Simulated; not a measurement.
Reactions of CH$_{5}$BClFSi (`B[Si](C)(F)Cl`).

Gas-phase electronic energies from the program, PBE0-D4/def2-TZVP geometries. CCSD(T)/CBS adds triple-zeta CCSD(T) − MP2 to the extrapolated MP2 energy (def2 sets, frozen cores). This one scheme is used for every species. Triplets are unrestricted, without spin–orbit coupling. One conformer a species, not always the lowest.

Order these by ΔE at CCSD(T)/CBS, lowest first. (Best estimate.)
A. `B[Si](C)(F)Cl` + H₂ → `B[SiH](F)Cl` + CH₄
B. `B[Si](C)(F)Cl` + `CCO` → `CCO[Si](C)(F)Cl` + BH₃
C. `B[Si](C)(F)Cl` → `B[SiH](F)Cl` + `[CH2]` (triplet)
D. `B[Si](C)(F)Cl` → `BF` + `C[Si]Cl`
E. `B[Si](C)(F)Cl` + H₂ → `B[SiH](C)Cl` + H–F
F. `B[Si](C)(F)Cl` + CH₄ → `B[Si](C)(C)F` + HCl
G. `B[Si](C)(F)Cl` + `CCCO` → `BOCCC` + `C[SiH](F)Cl`

G (-1.84 eV), B (-1.50 eV), A (-0.13 eV), F (+1.19 eV), E (+1.31 eV), D (+1.77 eV), C (+5.09 eV).

Largest T1 diagnostic: 0.013, for `BF`.

Wall times of runs on species here: PBE0-D4/def2-TZVP relaxation (17 runs), 0.15 to 86 s each. They ran on 2 to 4 threads of various AMD EPYC and Arm Neoverse processors (where recorded), plus one NVIDIA H100 GPU for one of the runs. Some shared hosts and GPUs; development build.
